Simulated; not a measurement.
# Nudged elastic band run: F3H2Si

Input file:

```yaml
crystal:
  periodic: [false, false, false]
  atoms:
    - { symbol: Si, position_ang: [0.000361, 0.0, -0.197814] }
    - { symbol: H, position_ang: [0.000233, 0.0, 1.281535] }
    - { symbol: F, position_ang: [1.50945, 0.0, -0.772486] }
    - { symbol: F, position_ang: [-0.754109, 1.306859, -0.772694] }
    - { symbol: F, position_ang: [-0.754109, -1.306859, -0.772694] }
    - { symbol: H, position_ang: [-0.000227, 0.0, 4.025656] }
magnetization:
  spin_polarized: true
  initial_magnetization: 1
basis:
  gaussian: { orbitals: def2-SVP }
hamiltonian:
  xc: pbe
  dispersion: d4
neb:
  order_check: false
  images: 7
  f_tol: 0.05
  max_iterations: 3
  final_atoms:
    - { symbol: Si, position_ang: [-0.00073828, -0.00116558, -0.33769768] }
    - { symbol: H, position_ang: [-0.00016374, -0.00023202, 2.56062047] }
    - { symbol: F, position_ang: [1.51860548, -3.845e-05, -0.91843264] }
    - { symbol: F, position_ang: [-0.758731, 1.31478711, -0.92023353] }
    - { symbol: F, position_ang: [-0.75877154, -1.31493543, -0.92517335] }
    - { symbol: H, position_ang: [0.00139808, 0.00158436, 3.33241974] }
  initial_path:
    images:
      - { positions_ang: [[0.000361, 0.0, -0.197814], [0.000233, 0.0, 1.281535], [1.50945, 0.0, -0.772486], [-0.754109, 1.306859, -0.772694], [-0.754109, -1.306859, -0.772694], [-0.000227, 0.0, 4.025656]] }
      - { positions_ang: [[0.00027024, 0.0, -0.14836037], [0.00017595, 0.0, 1.38865138], [1.50693647, 0.0, -0.71174087], [-0.75280778, 1.30449425, -0.71189463], [-0.75280778, -1.30449425, -0.71189463], [-0.00016809, 0.0, 3.68674213]] }
      - { positions_ang: [[0.00017949, 0.0, -0.09890675], [0.0001189, 0.0, 1.49576775], [1.50442293, 0.0, -0.65099574], [-0.75150657, 1.3021295, -0.65109526], [-0.75150657, -1.3021295, -0.65109526], [-0.00010918, 0.0, 3.34782825]] }
      - { positions_ang: [[8.873e-05, 0.0, -0.04945312], [6.185e-05, 0.0, 1.60288413], [1.5019094, 0.0, -0.59025061], [-0.75020535, 1.29976475, -0.59029588], [-0.75020535, -1.29976475, -0.59029588], [-5.028e-05, 0.0, 3.00891438]] }
      - { positions_ang: [[-2.02e-06, 0.0, 5.0e-07], [4.8e-06, 0.0, 1.7100005], [1.49939586, 0.0, -0.52950548], [-0.74890414, 1.2974, -0.52949651], [-0.74890414, -1.2974, -0.52949651], [8.63e-06, 0.0, 2.6700005]] }
      - { positions_ang: [[-0.00018609, -0.00029139, -0.08442404], [-3.733e-05, -5.8e-05, 1.92265549], [1.50419827, -9.61e-06, -0.62673727], [-0.75136085, 1.30174678, -0.62718077], [-0.75137099, -1.30178386, -0.62841572], [0.00035599, 0.00039609, 2.83560531]] }
      - { positions_ang: [[-0.00037015, -0.00058279, -0.16884859], [-7.947e-05, -0.00011601, 2.13531048], [1.50900067, -1.922e-05, -0.72396906], [-0.75381757, 1.30609355, -0.72486502], [-0.75383784, -1.30616772, -0.72733493], [0.00070336, 0.00079218, 3.00121012]] }
      - { positions_ang: [[-0.00055422, -0.00087418, -0.25327313], [-0.0001216, -0.00017401, 2.34796547], [1.51380307, -2.883e-05, -0.82120085], [-0.75627428, 1.31044033, -0.82254928], [-0.75630469, -1.31055157, -0.82625414], [0.00105072, 0.00118827, 3.16681493]] }
      - { positions_ang: [[-0.00073828, -0.00116558, -0.33769768], [-0.00016374, -0.00023202, 2.56062047], [1.51860548, -3.845e-05, -0.91843264], [-0.758731, 1.31478711, -0.92023353], [-0.75877154, -1.31493543, -0.92517335], [0.00139808, 0.00158436, 3.33241974]] }
```

Run as:

```bash
$ dft run input.yaml --threads 2 --pin off --max-ram 3072MiB --backend cpu --events-out ev --progress --plain --runs-dir out
```

Output, in part (warnings, iteration lines):

```
NEB end point (image 0): max|allowed force component| = 7.874e-4 eV/Å (the criterion of neb.relax_end_points is 1.000e-2)
NEB end point (image 8): max|allowed force component| = 1.373e-2 eV/Å (the criterion of neb.relax_end_points is 1.000e-2)
NEB iter   1: max|band force component| = 2.342e0 eV/Å  barrier→ = 0.1954 eV  barrier← = 0.4384 eV  Δτ_max = 0.1999 Å  (241 SCF iters)
NEB iter   2: max|band force component| = 1.559e0 eV/Å  barrier→ = 0.1501 eV  barrier← = 0.3931 eV  Δτ_max = 0.0647 Å  (192 SCF iters)
NEB iter   3: max|band force component| = 8.433e-1 eV/Å  barrier→ = 0.1109 eV  barrier← = 0.3538 eV  Δτ_max = 0.0918 Å  (186 SCF iters)
Error: NEB band did not converge after 3 iterations: max|band force component| = 8.43e-1 eV/Å (threshold 5.0e-2); raise `neb.max_iterations` in a new run, which can start from the last band evaluated (`neb.initial_path`, with `crystal.atoms` and `neb.final_atoms` set to its first and last images), …
```

It did not converge within its limit. The band didn't meet its force threshold, so its energies are provisional: the largest band force was still 0.84 eV/Å, and over the last iterations the top moved between 0.11 and 0.20 eV.

Final band (atoms are numbered from 1 in the order of the input):

```
image  path coordinate (Å)  energy (kJ/mol)  Si1–H2 (Å)  H2–H6 (Å)
    0                 0.00              0.0        1.48       2.74
    1                 0.33              0.4        1.48       2.38
    2                 0.66              1.9        1.48       2.03
    3                 0.99              5.4        1.48       1.66
    4                 1.32             10.7        1.67       1.20
    5                 1.64            -12.7        2.03       0.83
    6                 1.97            -19.8        2.33       0.78
    7                 2.30            -22.7        2.62       0.78
    8                 2.63            -23.4        2.90       0.77
```

The run took 15 s on 2 threads of Intel(R) Xeon(R) Platinum 8559C (Emerald Rapids) (shared host), peak memory 0.14 GiB.
